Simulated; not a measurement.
C2H4FGe (`C=[CH][GeH][F]`) radical. Total charge 0; spin multiplicity 2.

```xyz
8

C    -0.896    0.341   -0.906
C    -0.498   -0.523    0.024
Ge    1.301   -0.507    0.718
F     2.004    0.982    0.119
H    -1.905    0.317   -1.310
H    -0.235    1.113   -1.288
H    -1.173   -1.299    0.377
H     1.401   -0.424    2.266
```

(1) What are the harmonic wavenumbers in cm⁻¹ at PBE0-D4/def2-TZVP (finite differences of forces, unscaled)? (An estimate is asked.)

(2) Is this a minimum?

(3) Give the ideal-gas thermochemistry at 298.15 K and 1 bar (rigid rotor, harmonic oscillator; point group C1, symmetry number 1).

(4) And at 400, 500, 600, 800 and 1000 K?

Results:

(1) The calculation gave: 118, 158, 332, 421, 570, 641, 675, 682, 992, 1001, 1023, 1272, 1425, 1637, 2052, 3137, 3163, 3227.

(2) Yes, all 18 modes are real.

(3) Zero-point energy 134.7 kJ/mol; H(298) − E = 151.7 kJ/mol; entropy 322.7 J/(mol·K), of which translation 168.5, rotation 107.7, vibration 40.7, electronic 5.8; G(298) − E = 55.5 kJ/mol.

(4) 
| T (K) | H − E (kJ/mol) | S (J/mol/K) | G − E (kJ/mol) |
| --- | --- | --- | --- |
| 400 | 161.1 | 349.5 | 21.3 |
| 500 | 171.6 | 373.0 | -14.9 |
| 600 | 183.2 | 394.1 | -53.3 |
| 800 | 208.8 | 430.9 | -135.9 |
| 1000 | 236.9 | 462.2 | -225.2 |

Wall times of runs on this molecule (8 atoms): PBE0-D4/def2-TZVP relaxation, 25 s; PBE0-D4/def2-TZVP vibrational analysis, 87 s. They ran on 4 threads of Arm Neoverse V2. The hosts were shared with other jobs. The program was a development build.
